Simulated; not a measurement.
The gradient vanishes at this geometry of W(O)2(OH)2.

```xyz
7

W      0.1374     0.0003     0.0192
O      1.2172     0.9090    -1.1200
O      0.8674    -0.9038     1.4118
O     -0.6864    -1.3445    -1.0570
H     -0.0870    -2.0133    -1.4528
O     -0.9567     1.3405     0.8271
H     -0.4918     2.0116     1.3719
```
Charge 0, spin multiplicity 3.

Question: Is this stationary point a minimum or a saddle point for PBE/def2-TZVP with def2 ECPs, unrestricted? Give the evidence from the Hessian.

Answer: Minimum. Harmonic wavenumbers (cm⁻¹): 144, 156, 166, 170, 212, 334, 343, 482, 634, 649, 757, 783, 816, 3533, 3543. Another start of this set ends 31.22 kJ/mol lower at this level (same bonds; that end against this one: O–W 1.72/1.90/1.96 against 1.81/1.91 Å; sorted bond angles differing by up to 33°; H–O–W–O torsions 2/31/73/133/140/145° against 63/180°, perhaps another electronic state; C1). At this point <S²> = 2.01. Spin–orbit coupling is left out, which matters for heavy atoms. The multiplicity was held at 3; other spin states were not compared, and one may lie lower.
